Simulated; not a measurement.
Q: All-electron calculation, scalar-relativistic Kohn-Sham, LB94 model potential, spin-polarised, spherical densities, finite nucleus; open shells are filled with parallel spins first (spin-orbit coupling, left out, can overturn this in heavy ions); Fermi nuclear charge, rms radius of each element as measured or else 0.836 A^(1/3) + 0.57 fm. Program: a radial shooting solver on a logarithmic mesh with Libxc functionals. Response by self-consistent Sternheimer equations with the Hartree and adiabatic LDA kernel, the relativistic mass of each level held fixed and spin-orbit coupling left out. For heavy and open-shell atoms this level of theory can miss by tens of per cent. Rank Cs, No+, Ac2+, U, Ag, Tm, C3+ (NIST ground configurations) by static dipole polarisability, largest first.

A: Cs 237.0, U 114.3, Tm 100.5, Ac2+ 44.43, Ag 33.34, No+ 33.02, C3+ 3.200 bohr^3.

Cost: 7 timed runs behind this took 0.15 to 2.6 s of wall time each (median 1.9 s), on one thread (processor not recorded).
